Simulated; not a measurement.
Isolated molecules relaxed with PBE0-D4/def2-TZVP; ΔE leaves out vibrations. CBS: MP2 limit from def2 TZ/QZ plus the TZ coupled-cluster correction, frozen cores. This one scheme is used for every species. DFT in def2-TZVPP. For Ga, Ge outer-core shells are correlated without core-valence functions, which leaves a few kJ/mol of doubt a bond. Scalar relativity is left out up to krypton. One conformer a species, not always the lowest.

Consider the formal exchange of groups at a Ge–Ga bond: `[CH3][GaH][GeH2][F]` + `BC` → `B[CH2][GeH2][F]` + `[CH3][GaH2]`.

| level | ΔE (kcal/mol) |
| --- | --- |
| r2SCAN-D4 | 7.3 |
| MP2/def2-QZVPP | 4.9 |

(1) What does CCSD(T)/CBS give? (Best estimate.)

Largest T1 diagnostic among the species: 0.012.

Results:

(1) The calculation gave: +6.1 kcal/mol. The listed levels differ from it by 1.2, -1.2 kcal/mol.

From PBE to PBE0 (25 % exact exchange), in def2-TZVPP and without D4, ΔE moves by −0.9 kcal/mol.

CCSD(T)/CBS has its own doubt, a few kJ/mol and more with outer-core shells, so smaller differences from it don't rank the levels.

Wall-clock times of runs on species here (7 to 10 atoms): PBE0-D4/def2-TZVPP single point (4 runs), 1.3 to 3 s each on 2 to 4 threads; PBE0-D4/def2-TZVP vibrational analysis (2 runs), 38 to 51 s each on 2 threads. They ran on Arm Neoverse V2 or Intel Xeon Platinum 8488C (where recorded). Some hosts were shared, and the program was a development build.
